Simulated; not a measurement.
Values are calculated unless marked as measured or tabulated.
Species: the vanadium ion V+. Configuration: [Ar] 3d(3/2: 2, 5/2: 0) 4s2 (not the ground configuration).

Code: a radial shooting solver on a logarithmic mesh with Libxc functionals. Model: Dirac Kohn-Sham, PBE, spin-unpolarised, spherical densities, finite nucleus; Fermi nuclear charge, rms radius 3.6002 fm.

Energy parts (eV):
part                      energy
total                 -25813.120
kinetic                26091.727
electron-nucleus      -61196.504
Hartree                10508.436
exchange-correlation   -1216.780

Orbitals (lengths in bohr, moments of r in powers of bohr; r(max) is where P^2 peaks; r(90%) holds 90 % of the orbital's charge):
\begin{tabular}{lrrrrrrr}
orbital & occ. & eigenvalue (eV) & r(90%) & <r^2> & <r> & r(max) & small-component weight \\ \hline
1s1/2 & 2 & -5377.416 & 0.119 & 0.005937 & 0.06644 & 0.04349 & 6.80e-03 \\
2s1/2 & 2 & -617.0060 & 0.479 & 0.1122 & 0.3081 & 0.2556 & 1.20e-03 \\
2p1/2 & 2 & -522.1999 & 0.448 & 0.09142 & 0.2722 & 0.2066 & 1.18e-03 \\
2p3/2 & 4 & -515.1053 & 0.452 & 0.09315 & 0.2750 & 0.2089 & 1.17e-03 \\
3s1/2 & 2 & -83.6675 & 1.40 & 1.017 & 0.9395 & 0.8166 & 2.57e-04 \\
3p1/2 & 2 & -57.8167 & 1.53 & 1.162 & 0.9946 & 0.8356 & 2.24e-04 \\
3p3/2 & 4 & -56.9584 & 1.54 & 1.181 & 1.003 & 0.8419 & 2.22e-04 \\
3d3/2 & 2 & -17.4400 & 2.13 & 2.002 & 1.251 & 0.8606 & 1.39e-04 \\
3d5/2 & 0 & -17.3612 & 2.13 & 2.013 & 1.254 & 0.8626 & 1.39e-04 \\
4s1/2 & 2 & -12.5069 & 4.23 & 9.364 & 2.871 & 2.496 & 3.60e-05 \\
\end{tabular}

The highest occupied level is 4s1/2 at -12.507 eV. The configuration is held as typed, so some empty levels lie below it. The electron density at the nucleus is 9896 e/bohr^3.

Run time: the calculation behind this took 0.12 s of wall time on one thread (processor not recorded).
